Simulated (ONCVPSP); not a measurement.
Cu (Z = 29): ONCV pseudisation with PBEsol, scalar-relativistic reference atom.

ONCVPSP 4.0.1 was run on this input:

```
# ATOM AND REFERENCE CONFIGURATION
# atsym  z   nc   nv     iexc    psfile
  Cu 29.00    5    2  -116133      upf
#
#   n    l    f
    1    0    2.00
    2    0    2.00
    2    1    6.00
    3    0    2.00
    3    1    6.00
    3    2   10.00
    4    0    1.00
#
# PSEUDOPOTENTIAL AND OPTIMIZATION
# lmax
    2
#
#   l,   rc,      ep,       ncon, nbas, qcut
    0    2.25    0.00    4    8    3.30
    1    2.15    0.07    3    7    4.00
    2    0.80    0.00    4    9   10.80
#
# LOCAL POTENTIAL
# lloc, lpopt,  rc(5),   dvloc0
    4    5    0.55   -1.00
#
# VANDERBILT-KLEINMAN-BYLANDER PROJECTORs
# l, nproj, debl
    0    2    0.50
    1    2    2.30
    2    2    2.30
#
# MODEL CORE CHARGE
# icmod, fcfact, rcfact
    3    5.75    1.55
#
# LOG DERIVATIVE ANALYSIS
# epsh1, epsh2, depsh
   -2.00    5.00    0.02
#
# OUTPUT GRID
# rlmax, drl
    6.00    0.01
#
# TEST CONFIGURATIONS
# ncnf
    4
# nvcnf
#   n    l    f
    2
    3    2   10.00
    4    0    0.00
#
    2
    3    2    9.00
    4    0    0.00
#
    2
    3    2    8.00
    4    0    0.00
#
    2
    3    2    7.00
    4    0    0.00
#
```

Command:

```bash
oncvpsp.x < Cu.dat > Cu.out
```

Output (shortened: citation, most of the input echo, consistency checks and plot data are left out):

```
ONCVPSP  (Optimized Norm-Conservinng Vanderbilt PSeudopotential)
scalar-relativistic version 4.0.1

#   n    l    f        energy (Ha)
    1    0    2.00    -3.2497347E+02
    2    0    2.00    -3.9007500E+01
    2    1    6.00    -3.3677990E+01
    3    0    2.00    -4.2042910E+00
    3    1    6.00    -2.6459231E+00
    3    2   10.00    -1.8594224E-01
    4    0    1.00    -1.6936025E-01

Reference configufation results
  iterations    41
  all-electron total energy (Ha)   -1.65349048D+03

Begin loop to  construct optimized pseudo wave functions
and semi-local pseudopoentials for all angular momenta

   Wellstate for l =  0  n =  5
     eigenvalue =   0.3306
     asymptotic potential =   0.8306
     half-point radius =  6.2091

Calculating optimized projector #   1

 for l=   0

    Fraction of norm inside rc  0.332930
    Optimizing pswf for qcut=   3.30 a_B^-1,  ecut=   5.43 Ha
    Residual kinetic energy error=  3.46D-04 Ha

    Energy error per electron        Cutoff
         Ha          eV             Ha
         0.01000     0.27211        2.66
         0.00100     0.02721        4.63
         0.00010     0.00272       12.33
         0.00001     0.00027       32.28

Calculating optimized projector #   2

 for l=   0

    Fraction of norm inside rc  0.184243
    Optimizing pswf for qcut=   3.30 a_B^-1,  ecut=   5.43 Ha
    Residual kinetic energy error=  4.71D-04 Ha

    Energy error per electron        Cutoff
         Ha          eV             Ha
         0.01000     0.27211        3.07
         0.00100     0.02721        4.91
         0.00010     0.00272        9.49
         0.00001     0.00027       28.36

   Wellstate for l =  1  n =  4
     eigenvalue =   0.0700
     asymptotic potential =   0.5700
     half-point radius =  5.1068

   Wellstate for l =  1  n =  6
     eigenvalue =   2.3700
     asymptotic potential =   2.8700
     half-point radius =  4.1351

Calculating optimized projector #   1

 for l=   1

    Fraction of norm inside rc  0.196442
    Optimizing pswf for qcut=   4.00 a_B^-1,  ecut=   8.00 Ha
    Residual kinetic energy error=  1.34D-05 Ha

    Energy error per electron        Cutoff
         Ha          eV             Ha
         0.01000     0.27211        1.04
         0.00100     0.02721        3.97
         0.00010     0.00272        6.45
         0.00001     0.00027        8.92

Calculating optimized projector #   2

 for l=   1

    Fraction of norm inside rc  0.148687
    Optimizing pswf for qcut=   4.00 a_B^-1,  ecut=   8.00 Ha
    Residual kinetic energy error=  4.77D-04 Ha

    Energy error per electron        Cutoff
         Ha          eV             Ha
         0.01000     0.27211        6.17
         0.00100     0.02721        7.53
         0.00010     0.00272       12.34
         0.00001     0.00027       49.39

   Wellstate for l =  2  n =  4
     eigenvalue =   2.1141
     asymptotic potential =   2.6141
     half-point radius =  2.0541

Calculating optimized projector #   1

 for l=   2

    Fraction of norm inside rc  0.451431
    Optimizing pswf for qcut=  10.79 a_B^-1,  ecut=  58.18 Ha
    Residual kinetic energy error=  1.01D-01 Ha

    Energy error per electron        Cutoff
         Ha          eV             Ha
         0.01000     0.27211      303.14
         0.00100     0.02721      478.59
         0.00010     0.00272      619.93

Calculating optimized projector #   2

 for l=   2

    Fraction of norm inside rc  0.116525
    Optimizing pswf for qcut=  10.79 a_B^-1,  ecut=  58.18 Ha
    Residual kinetic energy error=  5.26D-02 Ha

    Energy error per electron        Cutoff
         Ha          eV             Ha
         0.01000     0.27211       75.91
         0.00100     0.02721      397.11
         0.00010     0.00272      612.30
         0.00001     0.00027      788.92

Construct Vanderbilt / Kleinmman-Bylander projectors

B matrix Hermiticity error, ll=   0
   1   2    1.5036E-05

  Orthonormal projector coefficients  1.0434E+01  6.3631E-01

B matrix Hermiticity error, ll=   1
   1   2   -8.2698E-05

  Orthonormal projector coefficients  7.0807E+00  3.8364E-01

B matrix Hermiticity error, ll=   2
   1   2    3.8646E-04

  Orthonormal projector coefficients -9.6634E+01 -1.4493E+01

Model core correction analysis
  based on d2Exc/dn_idn_j

d2excae - all-electron derivatives

   -2.463616D-02   -7.531538D-03
   -7.528075D-03   -3.748604D-02

d2excps - pseudofunction derivatives with no core correction

   -4.052417D-02   -8.028573D-03
   -8.024801D-03   -3.778805D-02

rms 2nd derivative error    7.953205E-03

rmatch, rhocmatch    0.9114    8.8183

Teter function model core charge with specified parameters

d2excps - pseudofunction derivatives with core correction

   -2.563657D-02   -7.150746D-03
   -7.147526D-03   -3.714010D-02

rms 2nd derivative error    5.937821E-04

Pseudoatom total energy  -50.416099

Diagnostic tests using Vanderbilt-Kleinman-Bylander pseudopotentials
  1 or more projectors used as specified by nproj input data

   l    rcore       rmatch      e in        delta e   norm test  slope test

   0   2.2625283   2.3312236  -0.1693602  -0.0000005   1.0000160   1.0000451
   0   2.2625283   2.3312236   0.3306398   0.0000005   1.0000740   1.0000740

   1   2.1568015   2.2222867   0.0700000   0.0000083   1.0000365   1.0000365
   1   2.1568015   2.2222867   2.3700000  -0.0000318   1.0002397   1.0002397

   2   0.8037914   0.8281963  -0.1859422   0.0000252   1.0001513   1.0001332
   2   0.8037914   0.8281963   2.1140578  -0.0000130   1.0004519   1.0004519

 Testing for bound ghosts
   n   l    E NL Schr. Eq   E Basis Diag.   E Cutoff

       0                      -18.191269     50.91  WARNING - GHOST(-)
   1   0       -0.169361       -0.163358     50.91

       1                       -3.527098     47.26  WARNING - GHOST(-)
   2   1       -0.023374        0.024382     47.26

   3   2       -0.185917       -0.116087    684.86

 Testing for highly-localized positive-energy ghosts
       l    <radius>/rc     E Basis Diag.   E Cutoff

       0        0.855959        3.536723     50.91  WARNING - GHOST(+)

Test configuration 0

   n   l     f        eae           eps        diff
   1   0  2.0000 -324.97347039
   2   0  2.0000  -39.00749990
   2   1  6.0000  -33.67798976
   3   0  2.0000   -4.20429104
   3   1  6.0000   -2.64592314
   3   2 10.0000   -0.18594224   -0.18591707    2.52D-05
   4   0  1.0000   -0.16936025   -0.16936077   -5.22D-07

    Total energies and differences
      AE_ref= -1.65349048D+03  AE_tst= -1.65349048D+03  dif=  0.00D+00
      PS_ref= -5.04160991D+01  PS_tst= -5.04160991D+01  dif= -4.97D-14
      PSP excitation error=  4.97D-14

Test configuration 1

   n   l     f        eae           eps        diff
   1   0  2.0000 -325.28907822
   2   0  2.0000  -39.31314948
   2   1  6.0000  -33.98450218
   3   0  2.0000   -4.51954537
   3   1  6.0000   -2.96243084
   3   2 10.0000   -0.50135177   -0.50068725    6.65D-04

    Total energies and differences
      AE_ref= -1.65349048D+03  AE_tst= -1.65319260D+03  dif=  2.98D-01
      PS_ref= -5.04160991D+01  PS_tst= -5.01175411D+01  dif=  2.99D-01
      PSP excitation error= -6.80D-04

Test configuration 2

   n   l     f        eae           eps        diff
   1   0  2.0000 -325.91458699
   2   0  2.0000  -39.95090070
   2   1  6.0000  -34.62084051
   3   0  2.0000   -5.14282741
   3   1  6.0000   -3.58067272
   3   2  9.0000   -1.08797326   -1.09571179   -7.74D-03

    Total energies and differences
      AE_ref= -1.65349048D+03  AE_tst= -1.65240935D+03  dif=  1.08D+00
      PS_ref= -5.04160991D+01  PS_tst= -4.93318190D+01  dif=  1.08D+00
      PSP excitation error= -3.15D-03

Test configuration 3

psatom: WARNING lschvkbb convergence error n,l,iter=   3   2   3
ea(ii),et,emin,emax -1.859171E-01 -2.045088E-01 -2.045088E-01 -2.045088E-01
run_config: WARNING for fully non-local PS atom, stg. 1
 WARNING no output for configuration 4

Test configuration 4

psatom: WARNING lschvkbb convergence error n,l,iter=   3   2   3
ea(ii),et,emin,emax -1.859171E-01 -2.045088E-01 -2.045088E-01 -2.045088E-01
run_config: WARNING for fully non-local PS atom, stg. 1
 WARNING no output for configuration 5
```

Note: ghosts flagged at negative energy: s at -495.0 eV, p at -96.0 eV; GHOST(+) flagged for s at 96.2 eV. A true bound ghost makes a file unfit for plane-wave use.

The run took about 3.6 s on one core of a shared server CPU.
